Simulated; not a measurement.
Reactions of `[BH2][SnH2][NH2]`.

Calculated with an electronic-structure code (gas phase, PBE0-D4/def2-TZVP geometries, no zero-point term in ΔE). CCSD(T)/CBS adds triple-zeta CCSD(T) − MP2 to the extrapolated MP2 energy (def2 sets, frozen cores). This one scheme is used for every species. Functionals use def2-TZVPP. def2 core potentials past Kr. For Ge, Sn outer-core shells are correlated without core-valence functions, which leaves a few kJ/mol of doubt a bond. Scalar relativity is left out up to krypton. One conformer a species, not always the lowest.

```csv
reaction,HF/CBS(def2) (kJ/mol),PBE0-D4 (kJ/mol),r2SCAN-D4 (kJ/mol),ωB97M-V (kJ/mol),CCSD(T)/CBS(def2) (kJ/mol)
`[BH2][SnH2][NH2]` + fluoromethane → `[BH2][SnH2][CH2]F` + NH₃,38,22,23,23,25
`[BH2][SnH2][NH2]` + `O=[C](O)[GeH3]` → `BO[C](=O)[GeH3]` + `[NH2][SnH3]`,-131,-114,-120,-123,-117
`[BH2][SnH2][NH2]` + `C#CO` → `C#C[O][SnH2][NH2]` + BH₃,-84,-65,-76,-73,-74
`[BH2][SnH2][NH2]` + SiH₄ → `[BH2][SnH2][SiH3]` + NH₃,-28,-55,-48,-42,-43
`[BH2][SnH2][NH2]` + H₂O → `[BH2][SnH2][OH]` + NH₃,-31,-24,-30,-27,-24
`[BH2][SnH2][NH2]` + `OCF` → `BOCF` + `[NH2][SnH3]`,-157,-145,-151,-153,-144
`[BH2][SnH2][NH2]` + H–F → `[NH2][SnH2][F]` + BH₃,-106,-71,-85,-85,-77
`[BH2][SnH2][NH2]` + `CBN` → `BCBN` + `[NH2][SnH3]`,-25,-31,-34,-33,-25
`[BH2][SnH2][NH2]` + H₂O → `[NH2][SnH2][OH]` + BH₃,-46,-20,-31,-31,-29
```

Largest T1 diagnostic: 0.015, for `BO[C](=O)[GeH3]`.

Wall-clock times of runs on species here (2 to 11 atoms): PBE0-D4/def2-TZVPP single point (21 runs), 0.15 to 3.9 s each; PBE0-D4/def2-TZVP vibrational analysis (18 runs), 0.8 s to 2.5 min each. They ran on 2 to 4 threads of various AMD EPYC and Arm Neoverse processors (where recorded). Some hosts were shared, so the times are rough. The program was a development build.
